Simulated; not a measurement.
Cost and result up the ladder for Mn(nacnacMe)2 (C14H26MnN4) (45 atoms). Charge 0, multiplicity 6. Geometry: PBE-D4/def2-SVP.

```tsv
atom	x (Å)	y (Å)	z (Å)
Mn1	-0.0037	-0.0068	0.0143
N2	0.5114	-1.9258	-0.5377
C3	1.8483	-2.3784	-0.1895
C4	-0.3171	-2.7497	-1.1913
C5	0.1607	-4.1427	-1.5545
C6	-1.6420	-2.4136	-1.5775
C7	-2.3813	-1.2158	-1.3860
C8	-3.7948	-1.1980	-1.9360
N9	-1.9094	-0.1280	-0.7646
C10	-2.7571	1.0448	-0.6256
H11	1.8465	-3.2669	0.4851
H12	2.3840	-1.5659	0.3417
H13	2.4629	-2.6513	-1.0795
H14	1.0628	-4.1018	-2.2012
H15	0.4531	-4.7157	-0.6490
H16	-0.6202	-4.7147	-2.0873
H17	-2.1828	-3.2087	-2.1083
H18	-4.0540	-2.1552	-2.4232
H19	-3.9256	-0.3836	-2.6800
H20	-4.5364	-1.0062	-1.1316
H21	-3.6880	0.8444	-0.0444
H22	-3.0755	1.4723	-1.6056
H23	-2.2001	1.8387	-0.0882
N24	1.1719	1.5445	-0.6687
C25	1.3552	1.6516	-2.1068
C26	1.7539	2.4372	0.1414
C27	2.5945	3.5458	-0.4628
C28	1.6406	2.4276	1.5573
C29	0.9423	1.5406	2.4193
C30	1.0424	1.8237	3.9061
N31	0.2210	0.4926	2.0020
C32	-0.4479	-0.3531	2.9772
H33	0.9772	2.6143	-2.5248
H34	0.7979	0.8356	-2.6095
H35	2.4225	1.5624	-2.4188
H36	3.4347	3.1326	-1.0604
H37	1.9949	4.1696	-1.1595
H38	3.0168	4.2068	0.3154
H39	2.1822	3.2352	2.0682
H40	1.6564	2.7196	4.1093
H41	1.4928	0.9650	4.4483
H42	0.0385	1.9820	4.3540
H43	-1.2049	0.1962	3.5853
H44	0.2571	-0.8317	3.6970
H45	-0.9816	-1.1697	2.4503
```

The program on 2 threads of AMD EPYC 7R13 on a shared host and a share (18 GiB) of an NVIDIA H100 80GB HBM3. Times are rough, and most runs start from the orbitals of an earlier one. ωB97M-V/def2-TZVP serves as the yardstick here, not as an exact answer. Differences are given only for rows in sets of like size (and for xTB, whose basis is part of the method), since another set adds its own error. Binding counts from free atoms at the same level (Mn sextet, N quartet, C triplet, H doublet; other spins of the atoms weren't run), without zero-point energy or a counterpoise term.

The 6-31G sets use Cartesian d functions. B3LYP takes the VWN-RPA correlation. Correlated methods freeze 23 core orbitals; core or outer-core shells of Mn are correlated, in sets that lack core-valence functions. The rows differ in basis, and correlated rows in double-zeta sets carry the largest basis error. Single mean-field runs in def2-SVP, def2-TZVP are fitted with def2-universal-jkfit.

Run but left out: HF/STO-3G (⟨S²⟩ 9.07, where a pure state has 8.75).

Correlated methods converge slowly with the basis, most of all in double-zeta sets.

| level | functions | wall time | binding energy per atom (eV) | difference from ωB97M-V/def2-TZVP (eV) |
| --- | --- | --- | --- | --- |
| HF/6-31G | 243 | 4.4 s | 2.93 | – |
| PBE-D4/def2-SVP | 413 | 7.5 s | 4.50 | – |
| MP2/def2-SVP | 413 | 8 s | 4.17 | – |
| B3LYP-D4/6-31G | 243 | 8.5 s | 4.24 | – |
| PBE0-D4/def2-TZVP (with forces) | 759 | 8.5 s | 4.34 | 0.04 |
| PBE0-D4/def2-SVP | 413 | 9 s | 4.41 | – |
| PBE-D4/def2-TZVP (with forces) | 759 | 10 s | 4.44 | 0.14 |
| r2SCAN-D4/def2-TZVP | 759 | 11 s | 4.32 | 0.02 |
| BHLYP-D4/def2-TZVP | 759 | 11 s | 4.17 | -0.13 |
| ωB97M-V/def2-TZVP | 759 | 19 s | 4.30 | 0.00 |
